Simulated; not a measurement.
Th2+, configuration [Rn] 5f1 6d1. Method: scalar-relativistic Kohn-Sham, SCAN, spin-polarised, spherical densities, finite nucleus; open shells are filled with parallel spins first (spin-orbit coupling, left out, can overturn this in heavy ions); meta-GGA in the generalised Kohn-Sham scheme; Fermi nuclear charge, rms radius 5.7848 fm; computed with a radial shooting solver on a logarithmic mesh with Libxc functionals. Some entries of the table are withheld. Estimate them.

| orbital | occ. | eigenvalue (hartree) | <r> (bohr) | r(max) (bohr) |
|---|---|---|---|---|
| 1s down | 1 | -4043.911 | 0.01410 | 0.008451 |
| 1s up | 1 | -4043.911 | 0.01410 | 0.008451 |
| 2s up | 1 | -751.4658 | 0.05920 | 0.04992 |
| 2s down | 1 | -751.4654 | 0.05920 | 0.04992 |
| 2p up | 3 | -629.1472 | 0.05486 | 0.04242 |
| 2p down | 3 | -629.1468 | 0.05486 | 0.04242 |
| 3s up | 1 | -189.1458 | 0.1526 | 0.1410 |
| 3s down | 1 | -189.1434 | 0.1526 | 0.1410 |
| 3p up | 3 | -154.8363 | 0.1564 | 0.1433 |
| 3p down | 3 | -154.8336 | 0.1564 | 0.1433 |
| 3d up | 5 | -123.8913 | 0.1423 | 0.1172 |
| 3d down | 5 | -123.8887 | 0.1423 | 0.1172 |
| 4s up | 1 | -48.07985 | 0.3316 | 0.3149 |
| 4s down | 1 | -48.07727 | 0.3316 | 0.3149 |
| 4p up | 3 | -36.81621 | 0.3561 | 0.3352 |
| 4p down | 3 | -36.81381 | 0.3561 | 0.3352 |
| 4d up | 5 | -25.05699 | 0.3705 | 0.3389 |
| 4d down | 5 | -25.05409 | 0.3705 | 0.3389 |
| 4f up | 7 | -12.51354 | 0.3704 | 0.2967 |
| 4f down | 7 | -12.50931 | 0.3703 | 0.2967 |
| 5s up | 1 | -10.85138 | 0.6992 | 0.6606 |
| 5s down | 1 | -10.84309 | 0.6989 | 0.6605 |
| 5p up | 3 | -7.43436 | 0.7861 | 0.7332 |
| 5p down | 3 | -7.42181 | 0.7855 | 0.7328 |
| 5d up | 5 | -3.71620 | 0.9330 | 0.8332 |
| 5d down | 5 | -3.69428 | 0.9318 | 0.8322 |
| 6s up | 1 | -2.08842 | 1.554 | 1.418 |
| 6s down | 1 | -2.07322 | 1.561 | 1.423 |
| 6p up | 3 | (1) | 1.904 | (2) |
| 6p down | 3 | (3) | 1.888 | (4) |
| 6d up | 1 | -0.51590 | 2.837 | 2.432 |
| 5f up | 1 | -0.50806 | 1.660 | 1.172 |

Answer. 
(1) 6p up eigenvalue (hartree): -1.27332
(2) 6p up r(max) (bohr): 1.706
(3) 6p down eigenvalue (hartree): -1.25269
(4) 6p down r(max) (bohr): 1.687

The calculation behind this took 0.36 s of wall time on one thread (processor not recorded).
